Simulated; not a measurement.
```xyz
14

B    -0.107   -1.304   -0.852
N    -0.241   -0.038   -0.310
C    -1.150    0.950   -0.847
C     0.488    0.487    0.854
N     1.422   -0.377    1.491
H    -0.774   -1.585   -1.807
H     0.655   -2.095   -0.380
H    -1.886    1.256   -0.094
H    -1.678    0.541   -1.706
H    -0.608    1.850   -1.163
H    -0.258    0.804    1.594
H     1.012    1.395    0.532
H     0.974   -1.216    1.836
H     2.151   -0.668    0.852
```

Total charge 0; spin multiplicity 1.

Question: List the r2SCAN/def2-TZVPP orbital energies in eV. (Best estimate.)

Answer: Computed: Occupied: -385.71, -385.03, -274.65, -273.80, -179.50, -24.63, -22.80, -17.95, -16.82, -13.32, -13.20, -12.13, -11.31, -11.05, -9.99, -9.50, -9.35, -7.74, -6.48, -6.25. Lowest empty: -0.46, 0.91, 1.59, 2.50, 2.58, 2.75, 3.09, 3.38.
